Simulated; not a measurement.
Values are calculated unless marked as measured or tabulated.
Kinetic energies: the exact non-interacting value of the Kohn-Sham orbitals and orbital-free approximations, as 100 (|E| - |E exact|)/|E exact|, negative where the magnitude is too small. Species: Fr69+ [Ar]; Ag43+ [He] 2s2; Tl2+ [Xe] 4f14 5d10 6s1. Level of theory: non-relativistic Kohn-Sham, LDA (Slater exchange, Perdew-Wang correlation), spin-polarised, spherical densities, point nucleus (a radial shooting solver on a logarithmic mesh with Libxc functionals). Every spin shell is full or empty, so the densities are truly spherical. Functionals are evaluated on that one density, not self-consistently.

| functional | Fr69+ | Ag43+ | Tl2+ |
|---|---|---|---|
| exact (hartree) | 16982.1 | 2683.65 | 18949.9 |
| Thomas-Fermi | -6.74 | -11.27 | -4.60 |
| von Weizsacker | -53.32 | -13.70 | -64.77 |
| TF + vW/5 | +2.60 | +5.99 | +2.45 |
| revAPBEK | -0.54 | -0.85 | +0.18 |
| Perdew 92 | -1.54 | -1.67 | -0.68 |
| Thakkar | -1.32 | -1.47 | -0.79 |
| LKT | +21.27 | +47.71 | +15.82 |
| DePristo-Kress | -0.89 | -2.73 | -0.20 |

Timing: 3 timed runs behind this took 0.05 to 0.23 s of wall time each, on one thread (processor not recorded).
